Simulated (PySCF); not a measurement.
**Question.** What does the GFN2-xTB structure of oxepane, `C1CCCCOC1` look like in three dimensions?

**Answer.** 
```
atom  x, y, z in Å
C1    -0.501    1.299    0.330
C2     0.793    1.235   -0.483
C3     1.675    0.041   -0.125
C4     0.948   -1.305   -0.204
O5     0.037   -1.470    0.862
C6    -1.300   -1.121    0.598
C7    -1.514    0.234   -0.094
H8    -0.274    1.184    1.391
H9    -0.949    2.284    0.185
H10    0.544    1.198   -1.547
H11    1.367    2.149   -0.311
H12    2.537    0.014   -0.794
H13    2.040    0.153    0.898
H14    0.449   -1.426   -1.173
H15    1.681   -2.112   -0.093
H16   -1.770   -1.115    1.586
H17   -1.781   -1.909   -0.006
H18   -2.526    0.565    0.148
H19   -1.467    0.111   -1.178
```

Orientation and origin are arbitrary. Atoms count from 1 in this order. The 7-membered ring C1–C2–C3–C4–O5–C6–C7 has internal angles of 111.7° to 116.3°; it is puckered, 0.32 Å rms from its mean plane, widest ring torsion 95°. Of the pairs four or more bonds apart, C7···H14 is among the closest relative to their van der Waals radii: 2.79 Å, 96 % of the sum of Bondi's values.

Bonds between heavy atoms (Å): C1–C2 1.529, C2–C3 1.527, C3–C4 1.532, C4–O5 1.412, O5–C6 1.407, C6–C7 1.536, C1–C7 1.530.

Computed geometry: GFN2-xTB, gas phase.

Point group: C1 (no symmetry element, even within 0.4 Å). GFN2-xTB frequencies: not computed here. The numbers are those of one conformer (C7–C1–C2–C3 -73°, C1–C2–C3–C4 54°, C2–C3–C4–O5 -73°, C3–C4–O5–C6 95°).

Time and hardware: the PBE0/pcSseg-1 NMR shielding run behind this (19 atoms in its input) took 22 s on one thread (processor not recorded).
